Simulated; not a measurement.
Species: C2H5NO, SMILES `O=CNC` with one electron removed (charge 1, multiplicity 2), formula C2H5NO.

Problem. How many basis functions does frozen-core CCSD(T)/cc-pVTZ // B3LYP-D3(BJ)/def2-TZVP use, how many core orbitals are frozen, and how many electrons are correlated?

Solution. 190 basis functions and 4 frozen orbitals, which leaves 23 correlated electrons. Core time is some tens of minutes (a rough figure, from shared cores).
